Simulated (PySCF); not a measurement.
Shifts of the heteroatoms

Structure with atom numbers: `[N:1]#[C:2][SiH2:3]/[CH:4]=[C:5]1[CH:6]=[CH:7][C:8]/1=[CH:9]/[F:10]` (H(Xn): hydrogen on atom n).

[PySCF: GFN2-xTB structure; NMR shieldings at PBE0/pcSseg-1/GIAO; single conformer; non-relativistic Hamiltonian; no solvent; averaged over atoms made equivalent by symmetry, fast rotation or ring inversion]

**Question.** What are the $^{19}$F shifts?

**Answer.** 
```
atoms       environment  σ (ppm)  δ (ppm)
  F10  vinylic fluorine    323.3   -145.7
```

Shieldings were converted by a linear fit to measured shifts: $^{19}$F (scatter 6.0 ppm rms, 7.0 ppm with the 5 outliers that the fit left out vs CFCl3, solution or neat liquid, with a term for F on sp3 carbon). Occasional misses reach two or three times the rms, and more in compound classes unlike the fitted ones.

On a 300 MHz spectrometer $^{19}$F resonates near 282.3 MHz, so 1 ppm is 282.3 Hz.

**Question.** Where does $^{29}$Si resonate?

**Answer.** 
| atoms | environment | σ (ppm) | δ (ppm) |
| --- | --- | --- | --- |
| Si3 | silicon bonded to 2 C, 2 H | 431.5 | -74.7 |

Shieldings were converted by a linear fit to measured shifts: $^{29}$Si (scatter 8.9 ppm rms, 25.8 ppm with the 6 outliers that the fit left out vs TMS, solution or neat liquid). Occasional misses reach two or three times the rms, and more in compound classes unlike the fitted ones.

On a 600 MHz spectrometer $^{29}$Si resonates near 119.2 MHz, so 1 ppm is 119.2 Hz.

**Question.** What are the $^{15}$N shifts?

**Answer.** 
| atoms | environment | σ (ppm) | δ (ppm) |
| --- | --- | --- | --- |
| N1 | nitrile nitrogen | -94.0 | -61.5 |

Shieldings were converted by a linear fit to measured shifts: $^{15}$N (scatter 6.3 ppm rms vs CH3NO2, solution or neat liquid). Occasional misses reach two or three times the rms, and more in compound classes unlike the fitted ones.

On a 600 MHz spectrometer $^{15}$N resonates near 60.8 MHz, so 1 ppm is 60.8 Hz.

Time and hardware: the PBE0/pcSseg-1 NMR shielding run behind this (16 atoms in its input) took 70 s of wall time on one thread of Arm Neoverse N1, with a peak memory of 0.86 GiB. The host was shared with other jobs.
